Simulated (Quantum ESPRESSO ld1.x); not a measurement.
Md LXXIII, configuration [Ar] 3d10 4s1 (the NIST ground configuration). Calculated with ld1.x of Quantum ESPRESSO 7.5: Dirac Kohn-Sham, relativistic LDA (MacDonald-Vosko exchange, VWN5 correlation), spin-unpolarised, spherical densities, point nucleus.

Spin-orbit splittings of the eigenvalues, e(l+1/2) - e(l-1/2), with zeta = 2 splitting/(2l+1) and mean radii in bohr:

| shell | occ. | splitting (eV) | zeta (eV) | <r> j=l-1/2 | <r> j=l+1/2 |
|---|---|---|---|---|---|
| 2p | 6 | 6100 | 4066 | 0.03888 | 0.05028 |
| 3p | 6 | 1511 | 1008 | 0.1168 | 0.1357 |
| 3d | 10 | 296.2 | 118.5 | 0.1159 | 0.1213 |

Time and hardware: the run behind this took 0.6 s of wall time on one thread of Intel Xeon at 2.6 GHz. The host was shared, so the time is rough.
